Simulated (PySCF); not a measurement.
C2H4F2Si (SMILES C=C[SiH](F)F), singlet, at a GFN2-xTB geometry. Base run: DF-PBE0/cc-pVDZ (PySCF).

Here is a job for PySCF.
```python
from pyscf import gto, scf, dft

mol = gto.M(
    atom='''
Si    0.47489047   -0.31017260    0.29742177
F     0.76406834    1.21301576    0.69099637
F     1.50738104   -0.55776084   -0.90061000
C    -1.27617208   -0.48532454   -0.33854693
C    -2.24938366    0.38729854   -0.11418193
H     0.89458061   -1.13472455    1.40618836
H    -1.50102596   -1.36639331   -0.92787210
H    -2.08561154    1.28094004    0.46584414
H    -3.24611965    0.25345593   -0.50516931
''',
    basis='cc-pvdz',
    verbose=4,
    max_memory=1800,
)

mf = dft.RKS(mol)
mf.xc = 'pbe0'
mf = mf.density_fit(auxbasis='def2-universal-jkfit')
mf.kernel()
```

The job was repeated with other settings on one machine. Differences are taken from the largest basis of the cc-pVXZ family in the series, which isn't the basis-set limit (cc-pVQZ: -8.659 eV). The cheapest run took roughly 9 core-seconds.

```
setting  basis functions  cost, times the cheapest (rough)  difference in HOMO energy (eV)
-------  ---------------  --------------------------------  ------------------------------
cc-pVDZ               94                                 1                           0.116
cc-pVTZ              210                                 2                           0.037
cc-pVQZ              399                                 4                       reference
```

Times come from a shared machine, hold the start-up and are rough.
